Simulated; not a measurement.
Reaction (formal exchange of groups at the Si–Br bond): `[AlH2][O][SiH2]Br` + `C=C(F)CCl` → `C=C(F)[SiH2][O][AlH2]` + `ClCBr`

Program: an electronic-structure code. Geometries: PBE0-D4/def2-TZVP. ΔE: electronic, gas phase. CCSD(T)/CBS adds triple-zeta CCSD(T) − MP2 to the extrapolated MP2 energy (def2 sets, frozen cores). Functionals use def2-TZVPP. For Br outer-core shells are correlated without core-valence functions, which leaves a few kJ/mol of doubt a bond. Scalar relativity is left out up to krypton. Each species was taken in one conformer, which may not be the lowest. Close contacts that the SMILES don't draw, and that count in the energies: Al···F 2.08 Å in `C=C(F)[SiH2][O][AlH2]`.

CCSD(T)/CBS gives +129.7 kJ/mol.

(1) Another level gave +135.3 kJ/mol. Which?
A. r2SCAN/def2-TZVPP
B. PBE-D4/def2-TZVPP
C. HF/def2-TZVPP
D. PBE0-D4/def2-TZVPP

Largest T1 diagnostic among the species: 0.013.

## Answers

(1) D. PBE0-D4 135.3, r2SCAN 130.4, HF/def2-TZVPP 158.4, PBE-D4 125.5 kJ/mol.

In def2-TZVPP, CCSD(T) changes the Hartree–Fock value by −30.6 kJ/mol (the triples alone add −5.1 kJ/mol) and MP2 changes it by −24.0 kJ/mol. From PBE to PBE0 (25 % exact exchange), in def2-TZVPP and without D4, ΔE moves by +9.3 kJ/mol.

CCSD(T)/CBS has its own doubt, a few kJ/mol and more with outer-core shells, so smaller differences from it don't rank the levels.

Wall-clock times of runs on species here (5 to 12 atoms): PBE-D4/def2-TZVPP single point (4 runs), 0.85 to 12 s each; PBE0-D4/def2-TZVP vibrational analysis (2 runs), 15 s to 6.2 min each. They ran on 2 to 4 threads of various Arm Neoverse and Intel Xeon processors. The hosts were shared, and the program was a development build.
